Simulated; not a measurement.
The numbers below are computed, except where a source is named.
Fm0.4+, configuration [Rn] 5f12 7s(up 1, down 0.6) (fractional occupations, a model configuration).

Level of theory: scalar-relativistic Kohn-Sham, PBE, spin-polarised, spherical densities, finite nucleus; open shells are filled with parallel spins first (spin-orbit coupling, left out, can overturn this in heavy ions); Fermi nuclear charge, rms radius 5.89 fm (estimated from 0.836 A^(1/3) + 0.57 fm) (a radial shooting solver on a logarithmic mesh with Libxc functionals).

Energy parts (Ry):
| part | energy |
|---|---|
| total | -69385.3668 |
| kinetic | 84773.4773 |
| electron-nucleus | -178569.8606 |
| Hartree | 25511.7449 |
| exchange-correlation | -1100.7284 |

Orbitals (lengths in bohr, moments of r in powers of bohr; <r^-3> diverges for s and p1/2):
orbital  occ.  eigenvalue (Ry)   <1/r>  <r^-3>      <r>      <r^2>
1s up       1        -10478.10   143.7       -  0.01200  0.0002050
1s down     1        -10478.10   143.7       -  0.01200  0.0002050
2s up       1        -2024.925   33.95       -  0.05032   0.003027
2s down     1        -2024.924   33.95       -  0.05032   0.003026
2p up       3        -1627.885   26.91   68330  0.04811   0.002844
2p down     3        -1627.884   26.91   68330  0.04811   0.002844
3s up       1        -524.6197   12.40       -   0.1301    0.01943
3s down     1        -524.5991   12.40       -   0.1301    0.01943
3p up       3        -416.4621   10.45   17130   0.1364    0.02161
3p down     3        -416.4399   10.45   17130   0.1364    0.02161
3d up       5        -334.3586   9.593    1750   0.1247    0.01814
3d down     5        -334.3411   9.593    1750   0.1246    0.01814
4s up       1        -139.9578   5.436       -   0.2794    0.08807
4s down     1        -139.9446   5.436       -   0.2794    0.08808
4p up       3        -104.7463   4.666    4707   0.3047     0.1054
4p down     3        -104.7354   4.666    4707   0.3047     0.1054
4d up       5        -73.46434   4.208   445.5   0.3149     0.1139
4d down     5        -73.45213   4.208   445.4   0.3149     0.1139
4f up       7        -41.83107   3.869   102.8   0.3047     0.1078
4f down     7        -41.81139   3.869   102.8   0.3046     0.1077
5s up       1        -32.24398   2.515       -   0.5671     0.3594
5s down     1        -32.18294   2.517       -   0.5667     0.3589
5p up       3        -20.96366   2.135    1213   0.6435     0.4647
5p down     3        -20.88603   2.137    1216   0.6430     0.4641
5d up       5        -10.26631   1.793   96.35   0.7435     0.6277
5d down     5        -10.17677   1.794   96.59   0.7430     0.6271
5f up       7         -0.59681   1.212   11.36    1.116      1.558
5f down     5         -0.51171   1.205   11.25    1.128      1.606
6s up       1         -4.62107   1.061       -    1.251      1.752
6s down     1         -4.54355   1.058       -    1.255      1.762
6p up       3         -2.04838  0.8055   176.2    1.605      2.916
6p down     3         -1.99258  0.8008   173.5    1.613      2.945
7s up       1         -0.46364  0.3384       -    3.676      15.31
7s down   0.6         -0.43751  0.3350       -    3.717      15.68

The highest occupied level is 7s down at -5.953 eV. The density falls to 0.001 e/bohr^3 at r = 4.76 bohr. Summed over all electrons, <r^2> = 78.36 bohr^2, which gives a Langevin (diamagnetic) susceptibility term of -62.1 x 10^-6 cm^3/mol. The spin density at the nucleus is 110.0 e/bohr^3 (1s 0.4, 2s -1.3, 3s -10.3, 4s 9.8, 5s -33.1, 6s 27.6, 7s 117.0). Spin moment in Bohr magnetons: 2.4. The electron density at the nucleus is 1.368e+07 e/bohr^3 (large components only).

Cost: the run behind this needed 0.47 s (wall time) on one thread (processor not recorded).
